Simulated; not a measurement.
A set of 12 reactions (group exchange), with CCSD(T)/CBS values in kJ/mol:

| reaction | ΔE |
| --- | --- |
| `C#C[SiH](O)F` + `CCCCCO` → `OC[SiH](O)F` + `C#CCCCC` | 39.8 |
| `CB[SiH2]SC` + `C=C(Br)OC` → `CO[SiH2]SC` + `C=C(Br)BC` | -207.6 |
| `C[Se]BCF` + `FC(F)Cl` → `C[Se]BCl` + `FCC(F)F` | -126.9 |
| `O[SiH2][AlH][SiH3]` + `OC(F)(F)Cl` → `FC(F)([SiH3])Cl` + `[OH][AlH][SiH2]O` | -144.4 |
| `C=C[SiH](O)[SiH2]O` + `O[SiH2]F` → `C=C[Si@@H](O)[Si@@H](O)F` + `O[SiH3]` | 3.0 |
| `[NH2][AlH][CH2]Cl` + `O=CO[SiH3]` → `[NH2][AlH][C](=O)O[SiH3]` + `CCl` | -3.9 |
| `C[SiH](O)[GeH2][OH]` + `C=C` → `C=C[SiH](O)[GeH2][OH]` + CH₄ | -16.2 |
| `OBSCO` + `CCF` → `OCCCF` + `OBS` | -4.7 |
| `O[SiH2][AlH][SiH3]` + `O=CC(O)S` → `O=CC(O)[SiH2]O` + `[SiH3][AlH][SH]` | -174.1 |
| `B[Se]C(C)O` + `C=C(C)F` → `B[Se]C` + `C=C(F)C(C)O` | 11.0 |
| `C[Se]BCF` + `OC(F)F` → `FBCF` + `C[Se]C(O)F` | -25.8 |
| `C[SiH](Cl)[SnH3]` + `Ic1ccccc1` → `[SnH3][c]1ccccc1` + `C[SiH](Cl)I` | -89.9 |

Program: an electronic-structure code. Geometries: PBE0-D4/def2-TZVP. ΔE: electronic, gas phase. CBS: MP2 limit from def2 TZ/QZ plus the TZ coupled-cluster correction, frozen cores. This one scheme is used for every species. DFT in def2-TZVPP. B3LYP here is the variant with VWN-RPA as its local correlation; programs differ in this. Elements past krypton have def2 core potentials. For Br, Ge, I, Se, Sn outer-core shells are correlated without core-valence functions, which leaves a few kJ/mol of doubt a bond. Scalar relativity is left out up to krypton. One conformer a species, not always the lowest. Close contacts that the SMILES don't draw, and that count in the energies: Cl···Al 2.70 Å in `[NH2][AlH][CH2]Cl`.

Task: Give the mean, mean absolute and largest difference (level minus CCSD(T)/CBS, kJ/mol) for: r2SCAN-D4, PBE0-D4, B3LYP-D4, ωB97X-V, ωB97M-V, B2PLYP, HF/def2-TZVPP, SCS-MP2/def2-TZVPP, CCSD/def2-TZVPP, CCSD(T)/def2-TZVPP, HF/def2-QZVPP, HF/CBS(def2), MP2/CBS(def2), CCSD/CBS(def2). (An estimate is asked.)

Result: Computed: 
```csv
level,mean,mean absolute,largest
r2SCAN-D4,3.7,5.4,14.0
PBE0-D4,6.2,8.1,26.9
B3LYP-D4,1.2,4.4,7.5
ωB97X-V,1.9,4.0,12.6
ωB97M-V,-0.3,2.5,-5.8
B2PLYP,0.0,1.7,3.1
HF/def2-TZVPP,-1.8,7.2,12.0
SCS-MP2/def2-TZVPP,-1.8,2.3,-5.6
CCSD/def2-TZVPP,0.6,2.5,9.4
CCSD(T)/def2-TZVPP,1.3,2.4,9.3
HF/def2-QZVPP,-2.2,6.9,-13.5
HF/CBS(def2),-2.2,6.9,-13.7
MP2/CBS(def2),-3.4,4.8,-14.6
CCSD/CBS(def2),-0.8,1.4,2.7
```

The largest T1 diagnostic in the set is 0.016, for `[NH2][AlH][C](=O)O[SiH3]` (customary mark 0.02).

CCSD(T)/CBS is a level of theory with its own doubt, and the functionals carry their triple-zeta basis error, so these figures describe this set and don't rank the functionals.

Wall times of runs on species here (5 to 18 atoms): PBE0-D4/def2-TZVPP single point (46 runs), 0.25 to 28 s each on 2 to 4 threads, plus one NVIDIA H100 GPU for 9 of the runs; wB97X-V/def2-TZVPP single point (46 runs), 0.75 to 16 s each on 2 to 4 threads, plus one NVIDIA H100 GPU for 9 of the runs; MP2/def2-QZVPP single point (42 runs), 4.2 to 39 s each on 2 to 4 threads, plus one NVIDIA H100 GPU for 9 of the runs; PBE0-D4/def2-TZVP vibrational analysis (30 runs), 1.7 s to 4.3 min each on 2 to 4 threads, plus one NVIDIA H100 GPU for 4 of the runs. They ran on various AMD EPYC, Arm Neoverse and Intel Xeon processors (where recorded). Some hosts and some GPUs were shared with other jobs. The program was a development build.
